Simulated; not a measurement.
Input:

Input:
```yaml
crystal:
  periodic: [false, false, false]
  atoms:
    - {symbol: Se, position_ang: [0.19742117, -0.16359053, 0.58407614]}
    - {symbol: Cl, position_ang: [0.90839488, 1.43153558, -0.62899113]}
    - {symbol: Cl, position_ang: [-1.25707067, -1.14350709, -0.61827994]}
    - {symbol: H, position_ang: [-0.78483133, 0.66559362, 1.34501945]}
basis:
  gaussian:
    orbitals: def2-TZVPD
hamiltonian:
  xc: {name: wB97M-V}
total_charge: 1
output: {forces: true}
```

Which total energy does the run end on?

-3322.07397 Eh (wB97M-V/def2-TZVPD). The basis has 158 functions. The run takes roughly 21 core-seconds.
